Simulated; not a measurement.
Reaction (ligand exchange at a B–C bond): `BC(C)[SiH2]S` + `N#CO` → `BOC#N` + `CC[SiH2]S`

Calculated with an electronic-structure code (gas phase, PBE0-D4/def2-TZVP geometries, no zero-point term in ΔE). CBS: MP2 limit from def2 TZ/QZ plus the TZ coupled-cluster correction, frozen cores. This one scheme is used for every species. DFT in def2-TZVPP. HSE06 is defined as in plane-wave codes. One conformer a species, not always the lowest.

`BC(C)[SiH2]S`:

Cartesian coordinates in Å:
```
B 1.036 1.328 0.161
C -0.152 0.406 0.440
C -0.132 -0.491 1.675
Si 0.043 -0.617 -1.167
S -1.199 0.065 -2.761
H 0.945 2.208 -0.648
H 2.100 1.118 0.674
H -1.121 0.892 0.281
H 0.833 -0.992 1.782
H -0.287 0.102 2.580
H -0.905 -1.263 1.648
H -0.230 -2.036 -0.819
H 1.419 -0.523 -1.726
H -2.351 -0.198 -2.120
```

`N#CO`:

Cartesian coordinates in Å:
```
N 0.972 -0.949 -0.875
C 0.389 -0.230 -0.189
O -0.203 0.593 0.609
H -1.157 0.586 0.456
```

`BOC#N`:

```xyz
6

B    -0.860   -0.139    0.484
O     0.419    0.381    0.465
C     1.207    0.254   -0.547
N     1.953    0.172   -1.421
H    -1.258   -0.730   -0.469
H    -1.460    0.062    1.489
```

`CC[SiH2]S`:

Cartesian coordinates in Å:
```
C 0.316 -1.156 1.251
C -0.265 0.122 0.651
Si -0.033 0.222 -1.203
S -0.890 1.990 -2.060
H -0.163 -2.046 0.836
H 1.388 -1.240 1.054
H 0.179 -1.186 2.335
H -1.336 0.203 0.863
H 0.202 1.005 1.102
H 1.417 0.139 -1.529
H -0.745 -0.888 -1.889
H -0.071 2.835 -1.411
```

```
             level  ΔE (kJ/mol)  difference from CCSD(T)/CBS
           BLYP-D4       -112.6                         -1.5
         r2SCAN-D4       -105.1                          6.0
           PBE0-D4       -101.2                          9.9
          HSE06-D4       -101.3                          9.8
           ωB97M-V       -107.7                          3.4
               PBE       -102.7                          8.4
           r2SCAN0       -108.2                          2.9
         CAM-B3LYP       -122.9                        -11.8
           LC-ωPBE       -109.1                          2.0
RPA@PBE/def2-TZVPP       -114.3                         -3.2
      MP2/def2-SVP       -119.2                         -8.1
     CCSD/def2-SVP       -123.1                        -12.0
    MP2/def2-TZVPP       -110.2                          0.9
SCS-MP2/def2-TZVPP       -117.3                         -6.2
    MP2/def2-QZVPP       -110.0                          1.1
      HF/CBS(def2)       -140.6                        -29.5
       CCSD(T)/CBS       -111.1                            0
```

(1) What do rigid-rotor, harmonic-oscillator terms from PBE0-D4/def2-TZVP frequencies (298.15 K, 1 bar) make of the CCSD(T)/CBS value? (Estimate.)

Largest T1 diagnostic among the species: 0.016.

Results:

(1) Computed: ΔZPE = +4.4 kJ/mol, ΔH = -108.1 kJ/mol, ΔS = 1 J/(mol·K), ΔG = -108.5 kJ/mol. Modes under 50 cm⁻¹ make the entropy rough.

Leaving LDA and LC-ωPBE aside and taking each functional with its dispersion term where it has one, the values, not all of them listed here, spread over 23.7 kJ/mol, from BHLYP-D4 to revPBE-D4. LDA lies +9.0 kJ/mol from PBE without D4. In def2-TZVPP, CCSD(T) changes the Hartree–Fock value by +27.5 kJ/mol (the triples alone add +3.7 kJ/mol) and MP2 changes it by +29.3 kJ/mol.

CCSD(T)/CBS has its own doubt, a few kJ/mol and more with outer-core shells, so smaller differences from it don't rank the levels.

Wall-clock times of runs on species here (4 to 14 atoms): revPBE-D4/def2-TZVPP single point (4 runs), 1.2 to 2.2 s each; CCSD(T)/def2-SVP single point (4 runs), 1.3 to 3.2 s each; PBE0-D4/def2-TZVPP single point (4 runs), 1.6 to 3 s each; B97M-V/def2-TZVPP single point (4 runs), 4.3 to 7.5 s each; PBE0-D4/def2-TZVP relaxation (4 runs), 15 to 38 s each; PBE0-D4/def2-TZVP vibrational analysis (4 runs), 22 s to 2.7 min each. They ran on 2 to 4 threads of various AMD EPYC, Arm Neoverse and Intel Xeon processors (where recorded). Some hosts were shared, so the times are rough. The program was a development build.
